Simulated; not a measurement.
Valence configurations of the americium ion Am2+ (all share [Rn]). All-electron calculation, scalar-relativistic Kohn-Sham, SCAN, spin-polarised, spherical densities, finite nucleus; open shells are filled with parallel spins first (spin-orbit coupling, left out, can overturn this in heavy ions); meta-GGA in the generalised Kohn-Sham scheme; Fermi nuclear charge, rms radius 5.9048 fm. Program: a radial shooting solver on a logarithmic mesh with Libxc functionals. Energies are relative to 5f7; eigenvalues in eV for spin up.

valence	E (eV)	moment (Bohr magnetons)	e(5f)	e(6d)	e(7p)	e(7s)
5f7	0.000	7	-17.301	-	-	-
5f6 6d1	4.698	7	-20.917	-15.232	-	-
5f6.5 7p0.5	4.379	7	-20.646	-	-10.989	-
5f6 7p1	9.773	7	-24.033	-	-12.186	-
5f5 6d2	11.600	7	-24.747	-16.692	-	-
5f6.5 6d0.5	2.096	7	-19.084	-14.456	-	-
5f5.5 6d1 7p0.5	10.600	7	-24.391	-17.101	-11.526	-
5f4 6d2 7s1	20.986	7	-30.486	-19.363	-	-19.252

NIST lists [Rn] 5f7 as the ground configuration; this level of theory agrees among the configurations tried. The energies are those of spherical high-spin densities, not of single terms. No valid solution was reached for [Rn] 5f6 7s1; [Rn] 5f6.5 7s0.5.

Time and hardware: 10 timed runs behind this (2 unconverged or failed) lasted 0.43 to 0.75 s of wall time each (median 0.51 s), on one thread (processor not recorded).
